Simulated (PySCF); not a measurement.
Isomers of C5H11O2PS. The calculation used PBE0-D3(BJ)/def2-SVP geometry optimisation, gas phase (PySCF). One conformer each; no zero-point energy, no entropy. No frequencies were run at this level. Point groups hold within 0.08 Å.

Problem. Order them by energy at this level, lowest first, and give relative energies in kcal/mol.
A. `[O:1]=[P:2]1([CH2:3][OH:4])[CH2:5][CH2:6][S:7][CH2:8][CH2:9]1` with O1–P2–C3–O4 -38°, P2–C3–O4–H 36°, O1–P2–C5–C6 63°, P2–C5–C6–S7 66°, C5–C6–S7–C8 -62°, C6–S7–C8–C9 62°
B. `[CH3:1][O:2][C:3](=[O:4])[P:5]([CH3:6])[CH2:7][S:8][CH3:9]` with C1–O2–C3–O4 1°, O2–C3–P5–C6 -46°, C3–P5–C7–S8 -177°, P5–C7–S8–C9 -171°

Solution. A (0.0), B (16.9).

As drawn, the lower has an O–H bond and a P=O bond, which the higher lacks; the higher has a C=O bond and a C(=O)–O unit, which the lower lacks.

| SMILES | E (Eh) | E rel (kcal/mol) | dipole (D) | point group | A, B, C (MHz) |
| --- | --- | --- | --- | --- | --- |
| O=P1(CO)CCSCC1 | -1086.04071 | 0.0 | 2.81 | C1 | 2499, 766.6, 698.6 |
| COC(=O)P(C)CSC | -1086.01382 | 16.9 | 2.56 | C1 | 2742, 530.5, 477.5 |

Problem. How do the relative energies change in single points at PBE0/pcSseg-1 (no added dispersion term) on the same geometries?

Solution. 
| SMILES | PBE0-D3(BJ)/def2-SVP (kcal/mol) | PBE0/pcSseg-1 (kcal/mol) | shift |
| --- | --- | --- | --- |
| O=P1(CO)CCSCC1 | 0.0 | 0.0 | 0.0 |
| COC(=O)P(C)CSC | 16.9 | 15.2 | -1.7 |

Each column counts from its own lowest isomer. The order is unchanged; the largest shift is 1.7 kcal/mol.

Wall time of the runs with 20 atoms in the input: PBE0/pcSseg-1 NMR shielding (2 runs), 49 to 95 s each; PBE0-D3(BJ)/def2-SVP geometry optimisation (2 runs), 5.4 to 5.6 min each. They ran on one thread of Arm Neoverse V1 (where recorded). Each time covers all that its run computed. Some hosts were shared with other jobs, which can slow a run.
